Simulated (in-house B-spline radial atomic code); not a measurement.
A radial electron density 4πr²n(r) was computed for an atom or ion in its tabulated ground configuration with a B-spline radial code for spherical atoms; method: Dirac-Kohn-Sham CAM-B3LYP, spherical fractional occupations, exact exchange averaged over the configuration. Columns: r (bohr), 4πr²n(r) (electrons per bohr), bar.

```
0.000363    3.378 #
0.000451    4.716 #
 0.00056    6.539 ##
0.000695    9.005 ##
0.000864    12.35 ###
 0.00107    16.71 #####
 0.00133    22.52 ######
 0.00165    29.94 ########
 0.00206    39.57 ###########
 0.00255     50.9 ##############
 0.00317    64.46 ##################
 0.00394    79.56 ######################
 0.00489    95.08 ##########################
 0.00607    109.5 ##############################
 0.00755    120.7 #################################
 0.00937    126.4 ###################################
  0.0116    125.6 ###################################
  0.0145    119.5 #################################
   0.018    113.1 ###############################
  0.0223    112.9 ###############################
  0.0277    123.8 ##################################
  0.0344    143.2 ########################################
  0.0427    159.1 ############################################
  0.0531    158.1 ############################################
  0.0659    141.1 #######################################
  0.0819    128.4 ####################################
   0.102      138 ######################################
   0.126    152.9 ##########################################
   0.157    140.1 #######################################
   0.195    104.3 #############################
   0.242    89.31 #########################
     0.3    102.1 ############################
   0.373    100.3 ############################
   0.464    69.23 ###################
   0.576    40.88 ###########
   0.715    30.84 #########
   0.888    26.28 #######
     1.1    18.42 #####
    1.37    10.09 ###
     1.7    4.705 #
    2.11    1.816 #
    2.62   0.5085 
    3.26  0.08538 
    4.05 0.007242 
    5.03 0.0002515 
    6.25 2.951e-06
```

Task: Which atom or ion is it?
A. At6+
B. Rn5+
C. At5+
D. Ra6+

Result: C. The area under the curve, ∫4πr²n dr = ∫r·4πr²n d(ln r) on this logarithmic grid, is 80 electrons, which only this option has. The configuration is [Xe] 4f14 5d10 6s2.

Timing: the run behind this took 17 s (wall time) on one thread (processor not recorded).
